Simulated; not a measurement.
Naphthyltetrahydrothiophenium nonaflate (C₂₂H₂₃F₉O₄S₂) was relaxed with r2SCAN-D4 (def2-SVP) in these states: charge -1 doublet, neutral singlet. The geometries follow in no particular order.

Single mean-field runs in def2-SVP are fitted with def2-universal-jkfit.

A:

Cartesian coordinates in Å:
```
C 6.393 -2.945 -1.113
C 5.043 -2.960 -0.405
C 3.932 -2.335 -1.243
C 2.596 -2.342 -0.532
O 1.637 -1.743 -1.400
C 0.429 -1.417 -0.919
C -0.062 -1.850 0.307
C -1.314 -1.392 0.754
C -2.076 -0.533 -0.016
S -3.615 0.120 0.607
C -3.321 0.652 2.355
C -4.285 -0.161 3.206
C -4.351 -1.575 2.627
C -4.540 -1.415 1.121
C -1.634 -0.097 -1.306
C -2.368 0.779 -2.146
C -1.859 1.182 -3.364
C -0.592 0.736 -3.800
C 0.150 -0.116 -3.008
C -0.352 -0.555 -1.758
H 6.351 -3.504 -2.062
H 6.705 -1.915 -1.350
H 7.180 -3.399 -0.492
H 5.123 -2.421 0.557
H 4.770 -4.000 -0.148
H 3.826 -2.874 -2.202
H 4.183 -1.290 -1.495
H 2.646 -1.760 0.408
H 2.282 -3.373 -0.280
H 0.521 -2.510 0.949
H -1.655 -1.707 1.743
H -3.465 1.745 2.374
H -2.258 0.448 2.551
H -5.287 0.303 3.183
H -3.951 -0.152 4.255
H -3.418 -2.122 2.843
H -5.175 -2.165 3.060
H -5.591 -1.207 0.863
H -4.183 -2.252 0.505
H -3.323 1.175 -1.801
H -2.435 1.874 -3.984
H -0.195 1.078 -4.759
H 1.137 -0.460 -3.321
O -2.252 2.258 0.282
S -1.989 3.550 0.995
O -1.655 4.678 0.122
O -2.917 3.795 2.119
C -0.372 3.173 1.870
F 0.183 4.316 2.303
F -0.640 2.395 2.957
C 0.698 2.387 1.072
F 0.292 1.107 0.943
F 1.834 2.383 1.822
C 1.085 2.923 -0.326
F 0.114 2.651 -1.208
F 1.288 4.249 -0.260
C 2.394 2.291 -0.880
F 2.484 2.555 -2.183
F 3.465 2.787 -0.270
F 2.391 0.959 -0.722
```

B:

```xyz
60

C     0.995   -5.803    3.890
C     0.773   -5.160    2.524
C     1.455   -3.802    2.387
C     1.229   -3.156    1.033
O     1.928   -1.937    1.011
C     1.598   -1.022    0.038
C     0.983   -1.363   -1.165
C     0.636   -0.374   -2.089
C     0.908    0.998   -1.819
S     0.336    2.218   -2.873
C    -1.529    1.952   -3.247
C    -1.667    1.849   -4.749
C    -0.480    1.029   -5.274
C     0.772    1.601   -4.633
C     1.553    1.384   -0.576
C     1.837    2.718   -0.211
C     2.452    3.029    1.000
C     2.798    2.015    1.902
C     2.524    0.688    1.579
C     1.909    0.346    0.353
H     2.069   -5.961    4.084
H     0.607   -5.159    4.697
H     0.492   -6.781    3.970
H    -0.312   -5.044    2.342
H     1.141   -5.839    1.730
H     2.543   -3.903    2.552
H     1.084   -3.108    3.163
H     0.147   -2.979    0.862
H     1.580   -3.833    0.223
H     0.754   -2.407   -1.392
H     0.129   -0.663   -3.013
H    -2.049    2.793   -2.770
H    -1.780    1.025   -2.709
H    -1.652    2.857   -5.202
H    -2.631    1.388   -5.029
H    -0.606   -0.028   -4.981
H    -0.419    1.056   -6.376
H     1.134    2.499   -5.159
H     1.603    0.895   -4.502
H     1.517    3.525   -0.872
H     2.630    4.079    1.255
H     3.263    2.261    2.862
H     2.762   -0.119    2.276
O    -1.102    3.210   -0.603
S    -2.463    3.559   -0.121
O    -2.522    4.267    1.170
O    -3.385    4.032   -1.179
C    -3.195    1.877    0.303
F    -4.291    2.039    1.078
F    -3.594    1.258   -0.843
C    -2.266    0.857    1.002
F    -1.362    0.402    0.122
F    -3.049   -0.205    1.378
C    -1.530    1.325    2.279
F    -0.508    2.119    1.965
F    -2.392    1.980    3.085
C    -0.968    0.140    3.118
F    -0.064    0.606    3.983
F    -1.941   -0.453    3.819
F    -0.382   -0.783    2.352
```

Problem. Judge from the bond lengths which geometry belongs to which state (an estimate).

Solution. A is the neutral singlet (C9–S10 1.784 Å, S10–C11 1.850 Å, S10–C14 1.864 Å); B is the charge -1 doublet (C9–S10 1.711 Å, S10–C11 1.921 Å, S10–C14 1.915 Å).

At r2SCAN-D4/def2-SVP the highest occupied level of the relaxed charge -1 doublet lies above zero (up to 0.50 eV). By energy differences its removal costs 0.91 eV (each at its own geometry, to the charge 0 singlet, at PBE0-D4/def2-SVP).

Cost: of two timed runs behind this (r2SCAN-D4/def2-SVP relaxation; inputs of 60 atoms), the shorter took 2.2 min of wall time and the longer 4.7 min, on one NVIDIA H100 GPU, with 2 threads of AMD EPYC 7R13. Launch command: `dft run in.yaml --threads 2 --pin off --events-out ev --progress --plain --max-ram 20480MiB --backend cuda --devices 0, --max-vram 18GiB`. The hosts and some GPUs were shared with other jobs. The program was a development build.
